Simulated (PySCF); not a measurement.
## NQR parameters of InH2(nPr) ([H][In]([H])[CH2]CC, C3H9In)

Geometry:
| atom | x (Å) | y (Å) | z (Å) |
| --- | --- | --- | --- |
| In1 | 1.252 | 2.070 | 0.771 |
| H2 | 2.992 | 2.113 | 0.818 |
| H3 | 0.375 | 3.573 | 0.688 |
| C4 | 0.165 | 0.179 | 0.762 |
| C5 | -0.197 | -0.299 | -0.645 |
| C6 | -0.974 | -1.610 | -0.651 |
| H7 | -0.752 | 0.315 | 1.361 |
| H8 | 0.775 | -0.581 | 1.278 |
| H9 | 0.718 | -0.424 | -1.252 |
| H10 | -0.793 | 0.472 | -1.167 |
| H11 | -1.922 | -1.509 | -0.099 |
| H12 | -1.213 | -1.937 | -1.675 |
| H13 | -0.396 | -2.414 | -0.167 |

Calculated values (PySCF 2.14.0): field gradients with picture change, PBE0/pcSseg-1 (x2c-TZVPall-2c with s functions decontracted on In), 2c X2C, spin–orbit coupling included (SNSO), gas phase, Gaussian nuclear model, PBE0-D3(BJ)/def2-SVP geometry.

Quadrupole moments (barn): 115In 0.77.

(1) Give Vzz, the asymmetry η and eQq/h.

(2) What do the heavy atoms' gradients become without picture change?

## Answers

(1) 
```json
{"nucleus": "115In", "atoms": "In1", "Vzz (au)": "7.348", "η": "0.04", "eQq/h (MHz)": "1329.4"}
```

(2) 
```csv
atoms,with picture change,without
In1,7.348,8.019
```

Vzz in au. Without picture change the untransformed operator acts on decoupled orbitals, whose amplitude near the nucleus is too large.

Time and hardware: the PySCF run behind this (13 atoms in its input) took 97 s (wall time) on one thread of Arm Neoverse V2, with a peak memory of 1.3 GiB. The host was shared with other jobs, which can slow a run.
